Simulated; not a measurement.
Results of a calculation; reference values are marked as such.
All-electron atom: neutral palladium in [Ar] 3d10 4s2 4p5.5 4d10 5p0.5 (fractional occupations, a model configuration).

Code: a radial shooting solver on a logarithmic mesh with Libxc functionals. Model: Dirac Kohn-Sham, BLYP, spin-unpolarised, spherical densities, finite nucleus; open shells fill j = l - 1/2 first; Fermi nuclear charge, rms radius 4.5318 fm.

Energy parts (Ry):
| part | energy |
|---|---|
| total | -10092.97240 |
| kinetic | 10542.25289 |
| electron-nucleus | -24453.40012 |
| Hartree | 4107.42329 |
| exchange-correlation | -289.24845 |

Orbitals (lengths in bohr, moments of r in powers of bohr; r(max) is where P^2 peaks):
\begin{tabular}{lrrrr}
orbital & occ. & eigenvalue (Ry) & r(max) & small-component weight \\ \hline
1s1/2 & 2 & -1775.737 & 0.02065 & 2.83e-02 \\
2s1/2 & 2 & -259.4297 & 0.1169 & 5.91e-03 \\
2p1/2 & 2 & -240.6937 & 0.09049 & 5.93e-03 \\
2p3/2 & 4 & -228.9702 & 0.09466 & 5.70e-03 \\
3s1/2 & 2 & -46.97497 & 0.3420 & 1.65e-03 \\
3p1/2 & 2 & -39.57754 & 0.3285 & 1.59e-03 \\
3p3/2 & 4 & -37.53455 & 0.3383 & 1.53e-03 \\
3d3/2 & 4 & -24.42370 & 0.2806 & 1.42e-03 \\
3d5/2 & 6 & -24.01628 & 0.2834 & 1.40e-03 \\
4s1/2 & 2 & -6.50068 & 0.8503 & 4.11e-04 \\
4p1/2 & 2 & -4.21089 & 0.8913 & 3.55e-04 \\
4p3/2 & 3.5 & -3.88037 & 0.9163 & 3.37e-04 \\
4d3/2 & 4 & -0.49987 & 1.081 & 1.84e-04 \\
4d5/2 & 6 & -0.46562 & 1.094 & 1.79e-04 \\
5s1/2 & 0 & -0.33840 & 2.586 & 3.44e-05 \\
5p1/2 & 0.5 & -0.08586 & 3.775 & 1.22e-05 \\
5p3/2 & 0 & -0.07820 & 3.970 & 1.09e-05 \\
\end{tabular}

The highest occupied level is 5p1/2 at -1.168 eV. The configuration is held as typed, so some empty levels lie below it. Summed over all electrons, <r^2> = 57.60 bohr^2, which gives a Langevin (diamagnetic) susceptibility term of -45.6 x 10^-6 cm^3/mol.

Time and hardware: the run behind this needed 0.18 s (wall time) on one thread (processor not recorded).
